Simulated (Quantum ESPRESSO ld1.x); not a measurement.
The run below uses ld1.x (Quantum ESPRESSO 7.5).

```
 &input
    zed=92.0,
    iswitch=1,
    rel=1,
    lsd=1,
    dft='PW',
    config='[Rn] 5f4 5f0',
    prefix='ld1',
    max_out_wfc=37,
    file_charge='ld1.rho',
 /
```

Command: `OMP_NUM_THREADS=1 ld1.x < ld1.in > ld1.out`

It prints (banner and zero overlaps left out):

```
     Program LD1 v.7.5 starts

     --------------------------- All-electron run ----------------------------

     scalar relativistic calculation

     atomic number is 92.00
     dft =PW   lsd =1 sic =0 latt =0  beta=0.20 tr2=1.0E-14
     Exchange-correlation= PW
                           (   1   4   0   0   0   0   0)
     mesh =2141 r(mesh) =  99.30654 a.u. xmin = -8.00 dx = 0.00800
     1 Ry =  13.60569312 eV, c = 137.03599908

     n l     nl                  e(Ry)          e(Ha)          e(eV)
     1 0     1S 1( 1.00)     -8528.3107     -4264.1554   -116033.5783
     2 0     2S 1( 1.00)     -1595.1798      -797.5899    -21703.5263
     2 1     2P 1( 3.00)     -1324.9733      -662.4867    -18027.1804
     3 0     3S 1( 1.00)      -403.1899      -201.5950     -5485.6781
     3 1     3P 1( 3.00)      -328.2333      -164.1167     -4465.8422
     4 0     4S 1( 1.00)      -103.1463       -51.5732     -1403.3773
     4 1     4P 1( 3.00)       -78.6711       -39.3355     -1070.3747
     3 2     3D 1( 5.00)      -263.3402      -131.6701     -3582.9258
     5 0     5S 1( 1.00)       -23.4719       -11.7360      -319.3518
     5 1     5P 1( 3.00)       -15.9035        -7.9518      -216.3784
     4 2     4D 1( 5.00)       -54.1049       -27.0524      -736.1340
     6 0     6S 1( 1.00)        -4.3489        -2.1745       -59.1704
     5 2     5D 1( 5.00)        -7.9826        -3.9913      -108.6085
     4 3     4F 1( 7.00)       -28.0464       -14.0232      -381.5905
     6 1     6P 1( 3.00)        -2.5647        -1.2824       -34.8951
     5 3     5F 1( 4.00)        -1.0493        -0.5247       -14.2766
     5 3     5F 2( 0.00)        -0.9146        -0.4573       -12.4437
     1 0     1S 2( 1.00)     -8528.3109     -4264.1554   -116033.5807
     2 0     2S 2( 1.00)     -1595.1788      -797.5894    -21703.5132
     2 1     2P 2( 3.00)     -1324.9725      -662.4862    -18027.1690
     3 0     3S 2( 1.00)      -403.1675      -201.5837     -5485.3732
     3 1     3P 2( 3.00)      -328.2103      -164.1051     -4465.5281
     4 0     4S 2( 1.00)      -103.1293       -51.5647     -1403.1459
     4 1     4P 2( 3.00)       -78.6555       -39.3277     -1070.1622
     3 2     3D 2( 5.00)      -263.3217      -131.6609     -3582.6745
     5 0     5S 2( 1.00)       -23.3921       -11.6960      -318.2655
     5 1     5P 2( 3.00)       -15.7997        -7.8998      -214.9655
     4 2     4D 2( 5.00)       -54.0879       -27.0439      -735.9028
     6 0     6S 2( 1.00)        -4.2034        -2.1017       -57.1903
     5 2     5D 2( 5.00)        -7.8523        -3.9262      -106.8364
     4 3     4F 2( 7.00)       -28.0223       -14.0112      -381.2631
     6 1     6P 2( 3.00)        -2.4464        -1.2232       -33.2844

     final scf error:  6.6E-15 reached in  30 iterations

     Etot =  -55929.019059 Ry,  -27964.509530 Ha, -760953.069989 eV
     Total magnetization:    4.00 Bohr mag.

     Ekin =   65846.726442 Ry,   32923.363221 Ha,  895890.353117 eV
     Encl = -141622.838468 Ry,  -70811.419234 Ha,-1926876.879407 eV
     Eh   =   20763.111785 Ry,   10381.555892 Ha,  282496.527225 eV
     Exc  =    -916.018817 Ry,    -458.009409 Ha,  -12463.070924 eV
```

Run on one thread of a shared host, so times are rough (Intel(R) Xeon(R) Processor @ 2.60GHz): 0.65 s of CPU time, 1.5 s wall, 30 iterations on 2141 mesh points.
